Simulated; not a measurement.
Input (CCSD(T)/aug-cc-pV(D+d)Z):
A basis named .json is the Basis Set Exchange file of that set.

Input:
```yaml
crystal:
  periodic: [false, false, false]
  atoms:
    - {symbol: C, position_ang: [-2.03486303, 0.04237323, 0.31562994]}
    - {symbol: Si, position_ang: [-0.60133033, -1.03539603, 0.05072081]}
    - {symbol: B, position_ang: [0.86234958, 0.38553795, -0.12279577]}
    - {symbol: O, position_ang: [2.17261770, 0.33137845, -0.59076952]}
    - {symbol: O, position_ang: [0.39833205, 1.57990046, 0.31838828]}
    - {symbol: H, position_ang: [-2.40106045, 0.54849582, -0.58467805]}
    - {symbol: H, position_ang: [-2.87373532, -0.36718096, 0.88315573]}
    - {symbol: H, position_ang: [-0.44530345, -2.08499623, -1.05689466]}
    - {symbol: H, position_ang: [-0.32404188, -1.88621347, 1.26583134]}
    - {symbol: H, position_ang: [2.35843605, -0.56168021, -0.89145164]}
    - {symbol: H, position_ang: [-0.56583796, 1.37495890, 0.57319518]}
basis:
  gaussian:
    orbitals: aug-cc-pV_D+d_Z.json
total_charge: -1
magnetization: {spin_polarized: false}
correlation: {method: ccsd_t, electrons: outside_noble_gas}
output: {forces: true}
```

End of the output:

```
the calculation of the forces begins
1.07 GiB of device memory are held for the factors and their scratch space
Total energy: -13758.95129648 eV, -505.6321339933 hartree
Atom 0 at    -2.034863     0.042373     0.315630 Å, force     0.110751     0.213640     0.218073 eV/Å
Atom 1 at    -0.601330    -1.035396     0.050721 Å, force     0.306631    -0.349236    -0.086508 eV/Å
Atom 2 at     0.862350     0.385538    -0.122796 Å, force    -0.362471    -0.711874    -0.064392 eV/Å
Atom 3 at     2.172618     0.331378    -0.590770 Å, force     0.664521     0.240371    -0.165995 eV/Å
Atom 4 at     0.398332     1.579900     0.318388 Å, force    -0.301560     0.815561     0.294484 eV/Å
Atom 5 at    -2.401060     0.548496    -0.584678 Å, force    -0.178388     0.292180    -0.442737 eV/Å
Atom 6 at    -2.873735    -0.367181     0.883156 Å, force    -0.425538    -0.210776     0.290719 eV/Å
Atom 7 at    -0.445303    -2.084996    -1.056895 Å, force     0.003646    -0.056515    -0.073579 eV/Å
Atom 8 at    -0.324042    -1.886213     1.265831 Å, force     0.021894    -0.061996     0.112470 eV/Å
Atom 9 at     2.358436    -0.561680    -0.891452 Å, force     0.014955    -0.192323    -0.051686 eV/Å
Atom 10 at    -0.565838     1.374959     0.573195 Å, force     0.145558     0.020964    -0.030850 eV/Å
Dipole moment:     0.694848    -0.209036    -0.270571 e Å
```
